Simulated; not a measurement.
Cf1.25+, configuration [Rn] 5f10 7s0.75 (fractional occupations, a model configuration).

Calculated with a radial shooting solver on a logarithmic mesh with Libxc functionals: Dirac Kohn-Sham, LDA (Slater exchange, Perdew-Wang correlation), spin-unpolarised, spherical densities, finite nucleus; open shells are shared between the two j in proportion to 2j + 1; Fermi nuclear charge, rms radius 5.84 fm (estimated from 0.836 A^(1/3) + 0.57 fm).

Energy parts (hartree):
| part | energy |
|---|---|
| total | -33059.1113 |
| kinetic | 41944.4982 |
| electron-nucleus | -86679.1317 |
| Hartree | 12198.3608 |
| exchange-correlation | -522.8388 |

Orbitals (lengths in bohr, moments of r in powers of bohr; <r^-3> diverges for s and p1/2):
orbital,occ.,eigenvalue (hartree),<1/r>,<r^-3>,<r^2>,<r>,small-component weight
1s1/2,2,-4961.840,137.6,-,0.0002184,0.01241,1.48e-01
2s1/2,2,-949.9851,35.34,-,0.003181,0.05120,3.53e-02
2p1/2,2,-919.6563,35.39,-,0.002153,0.04102,3.55e-02
2p3/2,4,-726.3427,24.53,44540,0.003310,0.05209,2.92e-02
3s1/2,2,-244.7708,12.76,-,0.02063,0.1337,1.22e-02
3p1/2,2,-230.5784,12.69,-,0.01837,0.1250,1.22e-02
3p3/2,4,-185.3077,9.804,11360,0.02441,0.1448,1.03e-02
3d3/2,4,-162.7291,9.712,2036,0.01816,0.1244,1.02e-02
3d5/2,6,-153.8890,9.170,1506,0.01975,0.1301,9.79e-03
4s1/2,2,-64.76391,5.479,-,0.09442,0.2889,4.55e-03
4p1/2,2,-58.17962,5.377,-,0.09325,0.2859,4.46e-03
4p3/2,4,-45.99540,4.383,3103,0.1194,0.3242,3.73e-03
4d3/2,4,-35.51067,4.212,529.7,0.1168,0.3184,3.52e-03
4d5/2,6,-33.32304,4.020,380.2,0.1248,0.3295,3.35e-03
4f5/2,6,-19.49509,3.778,97.60,0.1142,0.3132,3.01e-03
4f7/2,8,-18.89539,3.706,90.53,0.1180,0.3185,2.94e-03
5s1/2,2,-14.99103,2.483,-,0.3892,0.5898,1.56e-03
5p1/2,2,-12.29490,2.373,-,0.4160,0.6084,1.46e-03
5p3/2,4,-9.17816,1.993,789.0,0.5340,0.6895,1.19e-03
5d3/2,4,-5.21565,1.773,114.5,0.6528,0.7579,9.77e-04
5d5/2,6,-4.75279,1.696,80.55,0.7024,0.7861,9.17e-04
6s1/2,2,-2.37395,1.030,-,1.908,1.306,3.74e-04
6p1/2,2,-1.57989,0.9115,-,2.397,1.458,2.97e-04
6p3/2,4,-1.10139,0.7440,111.8,3.401,1.735,2.08e-04
5f5/2,4.28571,-0.49786,1.155,10.32,1.711,1.172,4.61e-04
5f7/2,5.71429,-0.43810,1.115,9.172,1.871,1.219,4.34e-04
7s1/2,0.75,-0.40829,0.3608,-,13.50,3.472,4.97e-05

The highest occupied level is 7s1/2 at -11.110 eV. The electron density at the nucleus is 1.023e+07 e/bohr^3. Summed over all electrons, <r^2> = 65.02 bohr^2, which gives a Langevin (diamagnetic) susceptibility term of -51.5 x 10^-6 cm^3/mol. The density falls to 0.001 e/bohr^3 at r = 4.23 bohr.

The calculation behind this took 0.27 s of wall time on one thread (processor not recorded).
